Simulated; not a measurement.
Reactions of CH$_{6}$OSSi$_{2}$ (`CS[Si]O[SiH3]`).

Isolated molecules relaxed with PBE0-D4/def2-TZVP; ΔE leaves out vibrations. CCSD(T)/CBS is the MP2 limit (def2-TZVPP, def2-QZVPP) plus CCSD(T) − MP2 in def2-TZVPP, frozen cores. This one scheme is used for every species. Triplets are unrestricted, without spin–orbit coupling. def2 core potentials past Kr. For Sn outer-core shells are correlated without core-valence functions, which leaves a few kJ/mol of doubt a bond. Each species was taken in one conformer, which may not be the lowest.

```
                                                                          reaction  MP2/CBS(def2) (kJ/mol)  CCSD(T)/CBS(def2) (kJ/mol)
         `CS[Si]O[SiH3]` + `C[SiH](O)[SiH3]` → `C[Si]SC` + `O[SiH]([SiH3])O[SiH3]`                      13                          13
                         `CS[Si]O[SiH3]` + `CCB(O)O` → `CCB(O)O[SiH3]` + `CS[Si]O`                       3                           4
                               `CS[Si]O[SiH3]` + `CBBO` → `CBBOC` + `[SiH3]O[Si]S`                      47                          40
                 `CS[Si]O[SiH3]` + `C=C[SiH2]Cl` → `CS[Si]Cl` + `C=C[SiH2]O[SiH3]`                       0                          -1
 `CS[Si]O[SiH3]` + `F[Si](F)(Cl)O[SiH3]` → `[SiH3]O[Si]O[SiH3]` + `CS[Si](F)(F)Cl`                      13                          15
`CS[Si]O[SiH3]` + `[CH3][SnH]([OH])[OH]` → `C[O][SnH]([CH3])[OH]` + `[SiH3]O[Si]S`                      62                          54
                              `CS[Si]O[SiH3]` → `[CH2]` (triplet) + `[SiH3]O[Si]S`                     441                         426
```

Largest T1 diagnostic: 0.015, for `[SiH3]O[Si]S`.

Wall times of runs on species here (3 to 15 atoms): PBE0-D4/def2-TZVPP single point (19 runs), 0.5 to 47 s each on 2 to 4 threads, plus one NVIDIA H100 GPU for 2 of the runs; PBE0-D4/def2-TZVP vibrational analysis (15 runs), 1.9 s to 4.5 min each on 2 to 4 threads, plus one NVIDIA H100 GPU for one of the runs. They ran on various AMD EPYC, Arm Neoverse and Intel Xeon processors (where recorded). Some hosts and some GPUs were shared, and the program was a development build.
